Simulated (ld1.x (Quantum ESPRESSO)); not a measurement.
Logarithmic derivatives: Md, TM

ld1.x (Quantum ESPRESSO) 7.5 input, shortened:

```
&input
   title='Md', zed=101., rel=1, dft='PBE', iswitch=3,
   config='[Rn] 5f13 6d0 7s2 7p0'
 /
 &inputp
   pseudotype=2, tm=.true., lloc=-1, rcloc=4.10,
   nlcc=.true., new_core_ps=.true., rcore=0.70
 /
4
7S  1  0   2.00   0.00  3.25  3.25  0.0
7P  2  1   0.00   0.00  4.20  4.20  0.0
6D  3  2   0.00   0.00  2.90  2.90  0.0
5F  4  3  13.00   0.00  1.25  1.25  0.0
 &test
   configts(1)='5f13 6d0 7s2 7p0'
 /
```

The phase is arctan(r·u′/u) with u = r·R(r), unwrapped; energies in Ry, scanned from -2 to 5 Ry. A pole is an energy at which the radial function vanishes at the test radius. The pseudo phase is shifted by a multiple of π to meet the all-electron one at the reference energy, and phase errors are pseudo minus all-electron; the curves can meet again beyond the range given. Levels narrower than the energy grid can be missing from the lists of poles. Where the grid stepped over a known ghost or core level, its pole and its step of π were put in at the level’s energy.

```
channel  radius (bohr)  reference energy (Ry)  poles, all-electron  poles, pseudo  unbroken range about the reference energy with phases within 0.05 rad  phase error 1 Ry above the reference energy (rad)
      s           4.55                  -0.30           0.04, 2.64     0.04, 2.66                                                              below 1.0                                             +0.009
      p           4.55                  -0.06    -1.86, 0.80, 3.78     0.79, 4.29                                                            -1.8 to 1.9                                             -0.003
      d           4.55                  -0.03           0.19, 2.11     0.20, 2.56                                                              below 0.6                                             +0.710
      f           4.55                  -0.40           1.59, 4.12           2.08                                                              below 0.3                                             +0.300
```

Phases in the p channel:

| E (Ry) | all-electron | pseudo |
| --- | --- | --- |
| -2.00 | 4.541 | 1.406 |
| -1.52 | 1.381 | 1.377 |
| -1.04 | 1.330 | 1.328 |
| -0.56 | 1.211 | 1.209 |
| -0.08 | 0.450 | 0.450 |
| 0.40 | -1.370 | -1.373 |
| 0.88 | -1.593 | -1.596 |
| 1.36 | -1.723 | -1.724 |
| 1.84 | -2.034 | -1.992 |
| 2.32 | -4.146 | -3.879 |
| 2.80 | -4.560 | -4.499 |
| 3.28 | -4.658 | -4.618 |
| 3.76 | -4.710 | -4.673 |
| 4.24 | -4.754 | -4.709 |
| 4.72 | -4.807 | -4.739 |

Timing: the calculation behind this took 3.6 s of wall time on one thread (processor not recorded).
